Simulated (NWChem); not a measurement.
System: C3H4F2O; SMILES O[C@H]1CC1(F)F

The following NWChem deck was run.

```
start job
memory heap 200 mb stack 900 mb global 1100 mb
geometry units angstroms noautosym nocenter noautoz
  O      0.318482     1.930814     0.334356
  C     -0.531872     0.828829     0.300754
  C     -0.875785     0.145944    -1.049234
  C      0.005143    -0.507940    -0.050524
  F     -0.389285    -1.622302     0.601105
  F      1.343238    -0.562710    -0.310760
  H      1.227795     1.603341     0.234982
  H     -1.331078     0.883471     1.036162
  H     -1.881978    -0.242275    -1.178704
  H     -0.402074     0.554203    -1.937763
end
basis spherical
  * library 6-31g*
end
dft
  xc b3lyp
  iterations 150
end
cosmo
  do_cosmo_smd true
  solvent toluene
end
task dft energy
```

Parts of the log:

```
             Northwest Computational Chemistry Package (NWChem) 7.3.0
             --------------------------------------------------------

                             Geometry "geometry" -> ""
                             -------------------------

 Output coordinates in angstroms (scale by  1.889725989 to convert to a.u.)

  No.       Tag          Charge          X              Y              Z
 ---- ---------------- ---------- -------------- -------------- --------------
    1 O                    8.0000     0.31848200     1.93081400     0.33435600
    2 C                    6.0000    -0.53187200     0.82882900     0.30075400
    3 C                    6.0000    -0.87578500     0.14594400    -1.04923400
    4 C                    6.0000     0.00514300    -0.50794000    -0.05052400
    5 F                    9.0000    -0.38928500    -1.62230200     0.60110500
    6 F                    9.0000     1.34323800    -0.56271000    -0.31076000
    7 H                    1.0000     1.22779500     1.60334100     0.23498200
    8 H                    1.0000    -1.33107800     0.88347100     1.03616200
    9 H                    1.0000    -1.88197800    -0.24227500    -1.17870400
   10 H                    1.0000    -0.40207400     0.55420300    -1.93776300

 Effective nuclear repulsion energy (a.u.)     253.3448077498

                                 NWChem DFT Module
                                 -----------------

 Summary of "ao basis" -> "ao basis" (spherical)
 ------------------------------------------------------------------------------
       Tag                 Description            Shells   Functions and Types
 ---------------- ------------------------------  ------  ---------------------
 O                           6-31g*                  6       14   3s2p1d
 C                           6-31g*                  6       14   3s2p1d
 F                           6-31g*                  6       14   3s2p1d
 H                           6-31g*                  2        2   2s

 in cosmo_initialize ...
 calling solv_data for solv:toluene

 solvent parameters
 solvname_short: toluene
 solvname_long:  toluene
 dielec:        2.3741
 dielecinf:     2.2383
 nonaqueous SMD model solvent descriptors
 dielec:        2.3741
 sola:          0.0000
 solb:          0.1400
 solc:          0.8570
 solg:         40.2000
 solh:          0.0000
 soln:          1.4961

          ---------------
          -cosmo- solvent
          ---------------
 Cosmo: York-Karplus, doi: 10.1021/jp992097l
 dielectric constant -eps-     =   2.37
 screen = (eps-1)/(eps    )    =   0.57879
 surface charge correction     = lagrangian

   van der Waals surface
 --------------------------

[...]

                                COSMO-SMD solvation results
                                ---------------------------

             internal energy in gas <Psi(g)|H|Psi(g)> =      -391.559384265627
         internal energy in solvent <Psi(s)|H|Psi(s)> =      -391.559210727586
                               delta internal energy  =         0.000173538041 (    0.11 kcal/mol)
   total free energy in solvent <Psi(s)|H+V/2|Psi(s)> =      -391.563129707175
 polarization energy contribution <Psi(s)|V/2|Psi(s)> =        -0.003918979589 (   -2.46 kcal/mol)
    total free energy in solvent including G(SMD-CDS) =      -391.565142563079
                       G(SMD-CDS) energy contribution =        -0.002012855904 (   -1.26 kcal/mol)
     1 M fixed-concentration free energy of solvation =        -0.005758297452 (   -3.61 kcal/mol)

                       DFT Final Molecular Orbital Analysis
                       ------------------------------------

 Vector   22  Occ=2.000000D+00  E=-3.688051D-01
              MO Center= -7.2D-02,  9.0D-01,  3.2D-02, r^2= 2.6D+00
   Bfn.  Coefficient  Atom+Function         Bfn.  Coefficient  Atom+Function
  ----- ------------  ---------------      ----- ------------  ---------------
     5      0.387625   1 O  pz                9      0.269674   1 O  pz
    32     -0.187766   3 C  py               19      0.186593   2 C  pz
    73      0.149526   6 F  px               31      0.148396   3 C  px
    23      0.134830   2 C  pz               48      0.129309   4 C  s
    59      0.127350   5 F  px                4      0.124021   1 O  py

 Vector   23  Occ=2.000000D+00  E=-2.851010D-01
              MO Center= -1.9D-01,  7.3D-02, -1.1D-01, r^2= 2.7D+00
   Bfn.  Coefficient  Atom+Function         Bfn.  Coefficient  Atom+Function
  ----- ------------  ---------------      ----- ------------  ---------------
    47      0.328726   4 C  pz               32      0.246959   3 C  py
    61     -0.235726   5 F  pz               18     -0.220258   2 C  py
    75     -0.217577   6 F  pz               20      0.201515   2 C  s
     4      0.183381   1 O  py               34     -0.173758   3 C  s
    65     -0.171330   5 F  pz               31     -0.170434   3 C  px

 Vector   24  Occ=2.000000D+00  E=-2.623935D-01
              MO Center= -1.5D-01,  1.1D+00,  1.9D-02, r^2= 2.3D+00
   Bfn.  Coefficient  Atom+Function         Bfn.  Coefficient  Atom+Function
  ----- ------------  ---------------      ----- ------------  ---------------
     5      0.455566   1 O  pz                9      0.355990   1 O  pz
    19     -0.232370   2 C  pz               34      0.225514   3 C  s
    32      0.209550   3 C  py               33      0.201920   3 C  pz
    37      0.156162   3 C  pz               48     -0.148610   4 C  s
    60      0.131968   5 F  py               18      0.129800   2 C  py

 Vector   25  Occ=0.000000D+00  E= 6.617481D-02
              MO Center= -8.3D-02,  4.9D-01, -1.8D-01, r^2= 3.8D+00
   Bfn.  Coefficient  Atom+Function         Bfn.  Coefficient  Atom+Function
  ----- ------------  ---------------      ----- ------------  ---------------
     6      0.690144   1 O  s                90     -0.640219   9 H  s
    86     -0.577494   7 H  s                92      0.533497  10 H  s
    88     -0.441583   8 H  s                22     -0.379454   2 C  py
    35     -0.331582   3 C  px               76      0.305977   6 F  s
     8     -0.291805   1 O  py               48     -0.285174   4 C  s

 Vector   26  Occ=0.000000D+00  E= 1.002102D-01
              MO Center=  3.5D-01,  9.9D-01,  1.7D-01, r^2= 4.4D+00
   Bfn.  Coefficient  Atom+Function         Bfn.  Coefficient  Atom+Function
  ----- ------------  ---------------      ----- ------------  ---------------
    86      1.131282   7 H  s                88     -0.882666   8 H  s
     6     -0.655904   1 O  s                20      0.537244   2 C  s
    92      0.504879  10 H  s                90     -0.430613   9 H  s
    21     -0.408764   2 C  px                7     -0.341412   1 O  px
    48      0.295287   4 C  s                36     -0.276979   3 C  py

 Vector   27  Occ=0.000000D+00  E= 1.307645D-01
              MO Center= -1.0D+00,  3.3D-01, -1.2D+00, r^2= 4.0D+00
   Bfn.  Coefficient  Atom+Function         Bfn.  Coefficient  Atom+Function
  ----- ------------  ---------------      ----- ------------  ---------------
    34      1.768845   3 C  s                92     -1.372293  10 H  s
    90     -1.136755   9 H  s                88     -0.694667   8 H  s
    20      0.664334   2 C  s                37     -0.618930   3 C  pz
    23      0.369535   2 C  pz               35     -0.220255   3 C  px
    86     -0.199002   7 H  s                33     -0.188004   3 C  pz

     Multipole analysis of the density
     ---------------------------------

     L   x y z        total         alpha         beta         nuclear
     -   - - -        -----         -----         ----         -------
     0   0 0 0     -0.000000    -24.000000    -24.000000     48.000000

     1   1 0 0     -0.201031     -0.413279     -0.413279      0.625526
     1   0 1 0      0.008879     -1.300550     -1.300550      2.609980
     1   0 0 1     -0.277282      1.138241      1.138241     -2.553764

     2   2 0 0    -22.076192    -67.632613    -67.632613    113.189034
     2   1 1 0      1.252320     -1.871395     -1.871395      4.995109
     2   1 0 1      0.302446     -2.433979     -2.433979      5.170404
     2   0 2 0    -29.235018   -132.240371   -132.240371    235.245723
     2   0 1 1     -0.044918      1.412117      1.412117     -2.869153
     2   0 0 2    -23.585908    -44.739495    -44.739495     65.893082
```

Level: B3LYP/6-31G* (spherical d), SMD on the gas-phase geometry. All runs use the structure optimised with B3LYP/6-31G* (spherical d). Solvent: toluene.
